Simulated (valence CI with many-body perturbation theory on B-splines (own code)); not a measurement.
## Sensitivity of CI+MBPT for Ds⁵⁺

Computed by relativistic CI+MBPT: five valence electrons over a frozen Dirac-Fock core [Rn] 5f14, radial functions for each j: 6 s, 6 p, 5 d, 5 f, 1 g, with the one-electron correlation potential Σ1, the two-electron term Σ2, the three-electron term Σ3, Breit, model QED; selected CI, second order for the rest, scaled by the run's own slope (own B-spline code, finite nucleus).

No measured levels were compared; by estimate terms of the open shell hold to 2 to 4 % of their energy, and close levels can change places; different configurations can be misplaced against each other by 1,000 to 8,000 cm⁻¹. Among the levels kept, up to 1100 cm⁻¹ of a level comes from second order outside the variational space, and about a tenth of that is noise between levels of different J, which matters for small intervals. Only levels of the ground parity were solved; by the run's estimate the other parity begins above the list, which can be wrong where configurations are misplaced.

The reference run has the lowest level (6d3/2^4 6d5/2) J=5/2 and an ionisation energy of 65.9392 eV. Its largest variational space holds 10000 state functions.

Levels are named by their leading jj configuration (3d3/2^4 stands for four electrons in 3d with j = 3/2), which in mixed levels can hold well under half, so a name can repeat and another be missing. Letters in brackets count levels of one name in rising energy.

Changed runs:
A. size limit of the variational space 10000 → 3000; Davidson tolerance 2e-05 → 0.0003; second order for the rest on → off
B. box radius (bohr) 14.52 → 11.92
C. lowest core n in screening and Σ2 5 → 2; selection threshold (hartree) 2e-08 → 1e-05
D. Davidson iteration limit 60 → 1 (bad on purpose)

Excitation energies of the reference run in cm⁻¹, and shifts in cm⁻¹:

| Level | Reference | A | B | C | D |
| --- | --- | --- | --- | --- | --- |
| (6d3/2^3 6d5/2^2) J=5/2 [a] | 16527 | +419 | +0.3 | -12 | +465 |
| (6d3/2^4 7s) J=1/2 | 22715 | -852 | +0.2 | +102 | -1091 |
| (6d3/2^3 6d5/2^2) J=3/2 [a] | 26022 | +5.1 | +0.5 | -23 | -99 |
| (6d3/2^3 6d5/2^2) J=7/2 [a] | 26601 | +295 | +0.5 | -31 | +721 |
| (6d3/2^3 6d5/2^2) J=11/2 | 29836 | -461 | +0.7 | -47 | -869 |
| (6d3/2^3 6d5/2^2) J=5/2 [b] | 31024 | +833 | +0.8 | -31 | +801 |
| (6d3/2^3 6d5/2^2) J=9/2 | 31753 | +427 | +0.6 | -51 | +1305 |
| (6d3/2^3 6d5/2^2) J=1/2 | 36327 | -551 | +0.6 | +21 | -723 |
| (6d3/2^3 6d5/2^2) J=7/2 [b] | 37327 | +629 | +0.8 | -33 | +924 |
| (6d3/2^3 6d5/2 7s) J=3/2 | 41613 | +772 | +0.8 | +156 | +23 |
| (6d3/2^2 6d5/2^3) J=5/2 [a] | 41864 | +1040 | +0.8 | -45 | +724 |
| (6d3/2^3 6d5/2^2) J=3/2 [b] | 43096 | +622 | +1.0 | -27 | +253 |
| Ionisation energy (eV) | 65.9392 | -0.1994 | +0.00024 | -0.0131 | -0.2507 |

Run D: The Davidson iterations stopped at their limit.

Time and hardware: 5 timed runs behind this (1 unconverged or failed) lasted 2.1 to 7.6 min of wall time each (median 3.3 min), on one thread of Arm Neoverse N1. The hosts were shared with other jobs, which can slow a run.
